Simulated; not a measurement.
The numbers below are computed, except where a source is named.
Np74+, configuration [Ar] 3d1 (the NIST ground configuration).

Level of theory: Dirac Kohn-Sham, PBE, spin-unpolarised, spherical densities, point nucleus; open shells are shared between the two j in proportion to 2j + 1 (a radial shooting solver on a logarithmic mesh with Libxc functionals).

Energy parts (eV):
total: -606645.95
kinetic: 784035.68
electron-nucleus: -1442903.05
Hartree: 59139.82
exchange-correlation: -6918.40

Orbitals (lengths in bohr, moments of r in powers of bohr; r(max) is where P^2 peaks):
orbital,occ.,eigenvalue (eV),r(max)
1s1/2,2,-125283.3,0.007950
2s1/2,2,-28476.20,0.04756
2p1/2,2,-27738.43,0.03385
2p3/2,4,-23638.62,0.04281
3s1/2,2,-11098.85,0.1304
3p1/2,2,-10815.81,0.1202
3p3/2,4,-9734.705,0.1362
3d3/2,0.4,-9371.325,0.1032
3d5/2,0.6,-9139.366,0.1074

The highest occupied level is 3d5/2 at -9139.4 eV. For comparison, the ionisation energy in NIST's Atomic Spectra Database is 9450 eV (theoretical). In exact Kohn-Sham theory the highest level is minus the ionisation energy; the functional's error, spin-orbit coupling or QED terms that a run lacks, the filling of open shells and the uncertainty of a tabulated value can all part the two.

Beside tabulated values, note that spin-unpolarised runs miss the spin-polarisation part of the exchange energy of open shells.

Time and hardware: the calculation behind this took 0.08 s (wall time) on one thread (processor not recorded).
